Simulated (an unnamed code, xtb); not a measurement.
One start, two levels: [H9Si4]+ (intended: bonds 9 H–Si, 3 Si–Si), torsions set: Si1-Si2-Si3-Si4 = 0 deg, Si2-Si3-Si4-H11 = 120 deg.

```xyz
13

Si    -1.7636     1.6342    -0.9050
Si    -1.5836    -0.5455    -0.0361
Si     0.5502    -1.3808     0.6308
Si     2.3015     0.1508     0.3240
H     -0.6963     2.2951    -1.6666
H     -2.7734     2.7108    -0.8767
H     -2.5985    -0.4390     1.0368
H     -2.2847    -1.2522    -1.1286
H      0.2770    -1.8455     2.0012
H      0.6113    -2.6302    -0.1502
H      2.9123     0.4115     1.6241
H      3.2704    -0.4832    -0.5778
H      1.7775     1.3744    -0.2758
```
Charge +1, spin multiplicity 1.

With GFN2-xTB as run in xtb 6.7.1 the first stationary point (not proven a minimum (small imaginary modes left: 14i cm⁻¹)) lies 4.03 kJ/mol below the start; the intended bonds are there; point group C1.

What does PBE0/def2-TZVP, restricted (unnamed code) give from the same start?

A different structure: the first stationary point (minimum) lies 124.3 kJ/mol below the start; it rearranges (formed Si1–H13), with H13 bridging Si1 and Si4.
Distances (Å): Si1–Si2 2.351, Si1–H5 1.480, Si1–H6 1.480, Si1–H13 1.641, Si2–Si3 2.345, Si2–H7 1.482, Si2–H8 1.480, Si3–Si4 2.352, Si3–H9 1.480, Si3–H10 1.482, Si4–H11 1.480, Si4–H12 1.480, Si4–H13 1.641; angles (°): Si2–Si1–H5 116.6, Si2–Si1–H6 123.9, Si2–Si1–H13 103.9, H5–Si1–H6 113.5, H5–Si1–H13 95.7, H6–Si1–H13 94.6, Si1–Si2–Si3 93.5, Si1–Si2–H7 107.6, Si1–Si2–H8 109.9, Si3–Si2–H7 111.9, Si3–Si2–H8 117.7, H7–Si2–H8 113.9, Si2–Si3–Si4 93.7, Si2–Si3–H9 117.6 (the first ones only).  Bonds are judged by distance (1.2 times the sum of covalent radii, 1.32 for bridging hydrogen, 1.5 where pieces are held stiffly; atoms across a flat four-ring of two O, N, S or halogen bridges, and doubly bridged s-block atoms, are not joined).
